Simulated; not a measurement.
Species: Ca4+. Configuration: [Ne] 3s2 3p4. All-electron calculation, Dirac Kohn-Sham, PBEsol, spin-unpolarised, spherical densities, point nucleus; open shells fill j = l - 1/2 first. Program: a radial shooting solver on a logarithmic mesh with Libxc functionals.

Normalised radial functions P(r) = r R(r) (large component), r in bohr:

```
   r/bohr * 2s1/2, o 2p1/2, + 2p3/2 (the largest magnitude, 1.74, reaches the edge; | marks zero, & curves that meet)
 0.003556                             &  *
 0.004485                             &  *
 0.005656                             &   *
 0.007132                             &    *
 0.008995                             &     *
  0.01134                             &      *
  0.01442                             |&       *
  0.01819                             |&        *
  0.02293                             | &        *
  0.02892                             | +o        *
  0.03648                             |   &        *
    0.046                             |    &       *
  0.05801                             |      +o  *
  0.07375                             |       * +o
    0.093                             |  *          &
   0.1173                         *   |                 &
   0.1479                  *          |                     &
   0.1865          *                  |                        &
   0.2352    *                        |                         &
   0.2967  *                          |                         &
   0.3771    *                        |                     &
   0.4756          *                  |                &
   0.5998                *            |          &
   0.7564                       *     |     &
    0.954                          *  | o+
    1.203                            *|&
    1.517                             &
    1.929                             &
    2.432                             &
    3.068                             &
    3.869                             &
```

2s1/2: eigenvalue -471.25 eV, 1 radial node at r = 0.104 bohr, <r> = 0.364 bohr, 90 % of the charge inside 0.567 bohr. 2p1/2: eigenvalue -394.71 eV, 0 radial nodes, <r> = 0.325 bohr, 90 % of the charge inside 0.537 bohr. 2p3/2: eigenvalue -391.01 eV, 0 radial nodes, <r> = 0.328 bohr, 90 % of the charge inside 0.541 bohr.

Run time: the calculation behind this needed 0.06 s of wall time on one thread (processor not recorded).
